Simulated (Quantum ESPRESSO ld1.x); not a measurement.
Species: F2.75+. Configuration: [He] 2s2 2p(up 1.25, down 1) (fractional occupations, a model configuration). Method: scalar-relativistic Kohn-Sham, LDA (Slater exchange, Perdew-Wang correlation), spin-polarised, spherical densities, point nucleus; computed with ld1.x of Quantum ESPRESSO 7.5.

X-ray form factor f0, the Fourier transform of the density (f0(0) = 6.25):

| sin(theta)/lambda (1/angstrom) | f0 (electrons) |
|---|---|
| 0.05 | 6.178 |
| 0.1 | 5.969 |
| 0.15 | 5.647 |
| 0.2 | 5.243 |
| 0.25 | 4.793 |
| 0.3 | 4.330 |
| 0.4 | 3.466 |
| 0.5 | 2.778 |
| 0.6 | 2.284 |
| 0.8 | 1.735 |
| 1 | 1.483 |
| 1.25 | 1.292 |
| 1.5 | 1.126 |
| 2 | 0.816 |

The calculation behind this took 0.81 s of wall time on one thread (processor not recorded).
